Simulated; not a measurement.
The numbers below are computed, except where a source is named.
Neutral copernicium inside a hard spherical wall (all orbitals vanish at R), configuration held at [Rn] 5f14 6d10 7s2 and not refilled when levels cross. Code: a radial shooting solver on a logarithmic mesh with Libxc functionals. Model: scalar-relativistic Kohn-Sham, PBE, spin-polarised, spherical densities, point nucleus. Eigenvalues in eV for spin up, with the zero of energy where the potential of the charges vanishes at infinity; a dash marks a level that is unbound or too diffuse for the functional's potential to be trusted. A positive occupied level is held by the wall or, in an anion where self-interaction has pushed it up, behind a barrier. The pressure on the wall is -dE/dV.

\begin{tabular}{lrrrrrrrrr}
R (bohr) & E (hartree) & kinetic (hartree) & e(5f) & e(6p) & e(7s) & e(6d) & e(7p, empty) & e(7d, empty) & pressure (GPa) \\ \hline
free & -47070.1458 & 63574.967 & -72.361 & -61.017 & -9.443 & -8.016 & - & - & 0 \\
20 & -47070.1458 & 63574.968 & -72.361 & -61.017 & -9.443 & -8.016 & - & - & < 0.0001 \\
15 & -47070.1458 & 63574.968 & -72.361 & -61.017 & -9.443 & -8.016 & -0.815 & - & < 0.0001 \\
10 & -47070.1458 & 63574.967 & -72.359 & -61.015 & -9.441 & -8.014 & -0.691 & 3.108 & 0.000770 \\
8 & -47070.1453 & 63574.974 & -72.327 & -60.984 & -9.415 & -7.986 & -0.359 & 4.931 & 0.0307 \\
7 & -47070.1432 & 63574.999 & -72.233 & -60.893 & -9.337 & -7.903 & 0.099 & 6.737 & 0.201 \\
3.5 & -47069.2637 & 63580.130 & -62.455 & -52.001 & 0.607 & 0.459 & 19.722 & 46.185 & 308 \\
\end{tabular}

Timing: 7 timed runs behind this needed 0.37 to 0.44 s of wall time each (median 0.42 s), on one thread (processor not recorded).
